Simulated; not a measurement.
Wavefunction ladder for `[SiH3]O[CH2][AlH][Cl]`

| atom | x (Å) | y (Å) | z (Å) |
| --- | --- | --- | --- |
| Si1 | 0.7614 | 0.6978 | -1.2144 |
| O2 | -0.7846 | 0.9356 | -0.7679 |
| C3 | -1.3101 | -0.1067 | 0.0956 |
| Al4 | 0.1072 | -0.5469 | 1.4321 |
| Cl5 | 0.7024 | -2.5620 | 1.6421 |
| H6 | 0.9614 | -0.3330 | -2.2614 |
| H7 | 1.4370 | 0.1146 | 0.0354 |
| H8 | 1.4184 | 1.9752 | -1.5604 |
| H9 | -2.2088 | 0.3016 | 0.5666 |
| H10 | -1.6312 | -0.9593 | -0.5130 |
| H11 | 0.5471 | 0.4831 | 2.5452 |

Total charge 0; spin multiplicity 1. The structure was optimised at the PBE0-D4/def2-TZVP level. It is one conformer, not always the lowest. Frozen core, restricted reference, the Gaussian-basis code of the program. CBS rows extrapolate triple and quadruple zeta; past MP2 they add the triple-zeta difference.

```
     basis      HF (Eh)  MP2 corr.
def2-TZVPP  -1106.74329   -0.80229
def2-QZVPP  -1106.77815   -0.86792
```

Task: Estimate the CCSD correlation energy and the (T) correction in each basis where they were run (hartree).

Result: 
| basis | CCSD corr. | (T) |
| --- | --- | --- |
| def2-TZVPP | -0.85868 | -0.03296 |
| CBS(def2) | -0.97292 | as TZ |

Wall times of runs on this molecule (11 atoms): PBE0-D4/def2-TZVPP single point, 3.3 s; MP2/def2-QZVPP single point, 20 s; PBE0-D4/def2-TZVP relaxation, 42 s. They ran on 4 threads of Arm Neoverse V2. The hosts were shared, so the times are rough. The program was a development build.
